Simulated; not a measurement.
`BCB(C)O` + `OB(F)F` → `COB(F)F` + `BCBO`  (substitution at a C–B bond)

Program: an electronic-structure code. Geometries: PBE0-D4/def2-TZVP. ΔE: electronic, gas phase. CBS: MP2 limit from def2 TZ/QZ plus the TZ coupled-cluster correction, frozen cores. This one scheme is used for every species. DFT in def2-TZVPP. B3LYP here is the variant with VWN-RPA as its local correlation; programs differ in this. HSE06 is defined as in plane-wave codes. Each species was taken in one conformer, which may not be the lowest.

`BCB(C)O`:

```xyz
13

B     0.386   -1.809   -0.359
C    -0.738   -0.759   -0.404
B    -0.164    0.478    0.431
C     0.429    1.745   -0.268
O    -0.174    0.447    1.791
H     1.245   -1.836   -1.195
H     0.470   -2.575    0.561
H    -1.647   -1.101    0.103
H    -0.964   -0.410   -1.413
H     0.893    2.441    0.433
H    -0.363    2.279   -0.805
H     1.164    1.464   -1.030
H    -0.537   -0.365    2.155
```

`OB(F)F`:

Cartesian coordinates in Å:
```
O -0.836 0.119 0.566
B 0.135 0.013 -0.359
F -0.150 0.228 -1.627
F 1.385 -0.304 -0.040
H -0.534 -0.055 1.460
```

`COB(F)F`:

```xyz
8

C    -0.754    0.532    0.583
O    -0.431   -0.469   -0.366
B     0.824   -0.715   -0.759
F     1.046   -1.666   -1.648
F     1.872   -0.043   -0.295
H    -1.436    1.245    0.118
H    -1.257    0.060    1.429
H     0.135    1.057    0.937
```

`BCBO`:

Z-matrix (Å, degrees):
```
C
B 1 1.579
B 1 1.544 2 107.4
H 1 1.099 2 103.3 3 -114.9
H 1 1.093 2 111.8 3 126.0
O 2 1.352 1 122.9 3 -108.9
H 2 1.197 1 121.4 3 70.7
H 3 1.198 1 121.2 2 105.8
H 3 1.197 1 120.3 2 -71.4
H 6 0.962 2 113.6 1 0.1
```

| level | ΔE (kJ/mol) | difference from CCSD(T)/CBS |
| --- | --- | --- |
| revPBE-D4 | 105.0 | -0.1 |
| r2SCAN-D4 | 107.0 | 1.9 |
| B3LYP-D4 | 98.2 | -6.9 |
| HSE06-D4 | 106.0 | 0.9 |
| revPBE | 100.1 | -5.0 |
| LC-ωPBE | 103.6 | -1.5 |
| MP2/def2-SVP | 104.7 | -0.4 |
| CCSD(T)/def2-SVP | 97.2 | -7.9 |
| HF/def2-TZVPP | 87.8 | -17.3 |
| HF/def2-QZVPP | 87.0 | -18.1 |
| CCSD(T)/CBS | 105.1 | 0 |

What do rigid-rotor, harmonic-oscillator terms from PBE0-D4/def2-TZVP frequencies (298.15 K, 1 bar) make of the CCSD(T)/CBS value? (Best estimate.)

Computed: ΔZPE = -0.5 kJ/mol, ΔH = +104.8 kJ/mol, ΔS = -1 J/(mol·K), ΔG = +105.0 kJ/mol. Modes under 50 cm⁻¹ make the entropy rough.

Largest T1 diagnostic among the species: 0.013.

In def2-TZVPP, CCSD(T) changes the Hartree–Fock value by +16.1 kJ/mol (the triples alone add +1.3 kJ/mol) and MP2 changes it by +22.3 kJ/mol. The D4 term adds +3.6 kJ/mol with B3LYP and +2.1 kJ/mol with PBE0; it sums over pairs of atoms, weighted by their polarisabilities, and B3LYP, whose exchange is more repulsive, gets the larger term.

CCSD(T)/CBS has its own doubt, a few kJ/mol and more with outer-core shells, so smaller differences from it don't rank the levels.

Wall-clock times of runs on species here (5 to 13 atoms): revPBE-D4/def2-TZVPP single point (4 runs), 0.65 to 2.1 s each on 2 to 4 threads; PBE-D4/def2-TZVPP single point (4 runs), 0.8 to 2.6 s each on 2 to 4 threads; CCSD(T)/def2-SVP single point (4 runs), 0.7 to 6.5 s each on 2 to 4 threads; r2SCAN-D4/def2-TZVPP single point (4 runs), 1.4 to 5 s each on 2 to 4 threads; CCSD(T)/def2-QZVPP single point, 68 s on 4 threads; PBE0-D4/def2-TZVP vibrational analysis (4 runs), 20 s to 2.8 min each on 2 to 4 threads. They ran on various Arm Neoverse and Intel Xeon processors (where recorded). Some hosts were shared with other jobs. The program was a development build.
